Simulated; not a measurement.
Values are calculated unless marked as measured or tabulated.
Bk35+, configuration [Kr] 4d10 4f14 5s2.

Level of theory: non-relativistic Kohn-Sham, LDA (Slater exchange, Perdew-Wang correlation), spin-unpolarised, spherical densities, point nucleus; relativity is left out, which matters for an element this heavy (a radial shooting solver on a logarithmic mesh with Libxc functionals).

Energy parts (eV):
total: -776052.85
kinetic: 775893.48
electron-nucleus: -1770333.31
Hartree: 229810.11
exchange-correlation: -11423.13

Orbitals (lengths in bohr, moments of r in powers of bohr):
orbital  occ.  eigenvalue (eV)      <r>      <r^2>
1s          2        -113186.0  0.01559  0.0003246
2s          2        -20749.83  0.06509   0.004960
2p          6        -20154.18  0.05484   0.003634
3s          2        -6108.621   0.1611    0.02954
3p          6        -5813.336   0.1525    0.02685
3d         10        -5261.140   0.1318    0.02018
4s          2        -2331.390   0.3367     0.1272
4p          6        -2191.793   0.3344     0.1263
4d         10        -1931.011   0.3267     0.1221
4f         14        -1569.140   0.3056     0.1074
5s          2        -1200.137   0.6174     0.4240
5p          0        -1137.096   0.6262     0.4376
6s          0        -738.0939   0.9829      1.074

The highest occupied level is 5s at -1200.1 eV. For comparison, the ionisation energy in NIST's Atomic Spectra Database is 1360 eV (theoretical). In exact Kohn-Sham theory the highest level is minus the ionisation energy, but local and semilocal functionals leave it too shallow, through self-interaction and a potential that decays too fast; potentials with the right tail come closer. Summed over all electrons, <r^2> = 5.039 bohr^2, which gives a Langevin (diamagnetic) susceptibility term of -3.99 x 10^-6 cm^3/mol. The density falls to 0.001 e/bohr^3 at r = 1.29 bohr. The electron density at the nucleus is 6.596e+05 e/bohr^3.

The calculation behind this took 0.11 s of wall time on one thread (processor not recorded).
